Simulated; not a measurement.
The francium anion Fr- inside a hard spherical wall (all orbitals vanish at R), configuration held at [Rn] 7s2 and not refilled when levels cross. All-electron calculation, scalar-relativistic Kohn-Sham, PBE, spin-polarised, spherical densities, point nucleus. Program: a radial shooting solver on a logarithmic mesh with Libxc functionals. Eigenvalues in eV for spin up, with the zero of energy where the potential of the charges vanishes at infinity; a dash marks a level that is unbound or too diffuse for the functional's potential to be trusted. A positive occupied level is held by the wall or, in an anion where self-interaction has pushed it up, behind a barrier. The pressure on the wall is -dE/dV.

R (bohr) = 20: E (hartree) -24258.6230; kinetic (hartree) 27953.910; e(5d) -53.950; e(6s) -24.786; e(6p) -8.548; e(7s) 0.751; e(7p, empty) 1.601; e(6d, empty) 2.083; pressure (GPa) 0.00149
R (bohr) = 15: E (hartree) -24258.6192; kinetic (hartree) 27953.928; e(5d) -53.595; e(6s) -24.432; e(6p) -8.198; e(7s) 0.995; e(7p, empty) 2.085; e(6d, empty) 2.711; pressure (GPa) 0.0185
R (bohr) = 10: E (hartree) -24258.5856; kinetic (hartree) 27954.054; e(5d) -52.238; e(6s) -23.083; e(6p) -6.885; e(7s) 2.130; e(7p, empty) 4.017; e(6d, empty) 4.412; pressure (GPa) 0.418
R (bohr) = 6: E (hartree) -24258.2736; kinetic (hartree) 27955.148; e(5d) -48.260; e(6s) -19.326; e(6p) -3.403; e(7s) 8.018; e(7p, empty) 13.591; e(6d, empty) 9.645; pressure (GPa) 16.3
R (bohr) = 5: E (hartree) -24257.8473; kinetic (hartree) 27956.776; e(5d) -44.914; e(6s) -16.477; e(6p) -0.739; e(7s) 14.243; e(7p, empty) 22.789; e(6d, empty) 13.870; pressure (GPa) 64.6
R (bohr) = 3.5: E (hartree) -24254.7610; kinetic (hartree) 27968.059; e(5d) -30.490; e(6s) -4.670; e(6p) 12.281; e(7s) 48.353; e(7p, empty) 66.859; e(6d, empty) 34.018; pressure (GPa) 938
R (bohr) = 3: E (hartree) -24251.0176; kinetic (hartree) 27980.777; e(5d) -19.872; e(6s) 5.318; e(6p) 24.791; e(7s) 81.572; e(7p, empty) 106.66; e(6d, empty) 52.902; pressure (GPa) 2860
R (bohr) = 2: E (hartree) -24216.4686; kinetic (hartree) 28092.001; e(5d) 33.955; e(6s) 80.587; e(6p) 120.68; e(7s) 303.01; e(7p, empty) 356.57; e(6d, empty) 181.38; pressure (GPa) 50800
R (bohr) = 1.5: E (hartree) -24124.2586; kinetic (hartree) 28362.649; e(5d) 130.05; e(6s) 266.71; e(6p) 340.18; e(7s) 730.32; e(7p, empty) 817.45; e(6d, empty) 434.53; pressure (GPa) 365000

Timing: 9 timed runs behind this took 0.4 to 0.45 s of wall time each (median 0.42 s), on one thread (processor not recorded).
